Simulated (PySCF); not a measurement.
PySCF was given this input, in which the Si–H bond is stretched to 1.4 times its relaxed length:
```python
from pyscf import gto, scf, mcscf
import numpy

mol = gto.Mole()
mol.atom = '''
    Si    1.44254009    0.55165326   -0.30403947
    F     0.77778713    1.94994263    0.07867292
    F     2.84812725    0.60266800    0.43241299
    S     0.32585540   -1.03617002    0.54828523
    Ge   -1.66639224   -0.42795447   -0.19656277
    H     1.71096119    0.52039048   -2.29981737
    H    -2.08235239    0.90367422    0.34917154
    H    -1.65697557   -0.36068745   -1.69872864
    H    -2.61286649   -1.49568758    0.25337695
'''
mol.basis = 'sto-3g'
mol.verbose = 4
mol.build()

mf = scf.RHF(mol)
mf.kernel()
mc = mcscf.CASSCF(mf, 7, 6)
mc.fix_spin_(ss=0.0)
mc.kernel()
occ = numpy.linalg.eigvalsh(mc.fcisolver.make_rdm1(mc.ci, mc.ncas, mc.nelecas))[::-1]
ss = mc.fcisolver.spin_square(mc.ci, mc.ncas, mc.nelecas)[0]
print('natural occupations', occ.round(4), ' <S^2>', round(ss, 4))
```

Problem. Estimate the SCF-reference HOMO-LUMO gap that CASSCF(6,7)/STO-3G (PySCF) returns for this input.

Solution. 14.01 eV

Problem. What SCF-reference dipole moment does CASSCF(6,7)/STO-3G give?

Solution. 1.50 D

Problem. What is the computed SCF-reference HOMO energy (CASSCF(6,7)/STO-3G)?

Solution. -7.30 eV

Problem. Predict the total energy from CASSCF(6,7)/STO-3G.

Solution. -2929.0175 Eh

Problem. What is the computed SCF-reference Mulliken (on the basis functions themselves) charges in atom order (CASSCF(6,7)/STO-3G)?

Solution. Si1 0.92, F2 -0.33, F3 -0.33, S4 -0.20, Ge5 0.46, H6 -0.16, H7 -0.11, H8 -0.12, H9 -0.11
